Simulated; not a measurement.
Species: Ta. Configuration: [Xe] 4f14 5d4.5 6s0.5 (fractional occupations, a model configuration).

Calculated with a radial shooting solver on a logarithmic mesh with Libxc functionals: scalar-relativistic Kohn-Sham, r2SCAN, spin-unpolarised, spherical densities, finite nucleus; meta-GGA in the generalised Kohn-Sham scheme; Fermi nuclear charge, rms radius 5.3507 fm.

Energy parts (eV):
| part | energy |
|---|---|
| total | -424601.42 |
| kinetic | 466391.99 |
| electron-nucleus | -1048715.84 |
| Hartree | 166312.89 |
| exchange-correlation | -8590.45 |

Orbitals (lengths in bohr, moments of r in powers of bohr; r(90%) holds 90 % of the orbital's charge):
orbital  occ.  eigenvalue (eV)       <r^4>      <r^2>  r(90%)
1s          2        -67435.23   6.214e-07  0.0004789  0.0340
2s          2        -11609.68  0.00009391   0.007374   0.122
2p          6        -10171.67  0.00007338   0.006085   0.115
3s          2        -2667.475    0.003453    0.04785   0.300
3p          6        -2237.695    0.003709    0.04859   0.306
3d         10        -1735.236    0.002882    0.04040   0.288
4s          2        -547.4738     0.08193     0.2376   0.658
4p          6        -405.8656      0.1090     0.2703   0.708
4d         10        -223.6274      0.1632     0.3172   0.784
4f         14         -22.6032      0.7052     0.5225    1.07
5s          2         -72.3657       2.823      1.377    1.59
5p          6         -38.3733       5.839      1.928    1.91
5d        4.5          -2.1584       154.9      7.799    4.18
6s        0.5          -4.5878       318.8      13.90    5.22

The highest occupied level is 5d at -2.158 eV. Summed over all electrons, <r^2> = 69.79 bohr^2, which gives a Langevin (diamagnetic) susceptibility term of -55.3 x 10^-6 cm^3/mol.

Cost: the calculation behind this took 0.16 s of wall time on one thread (processor not recorded).
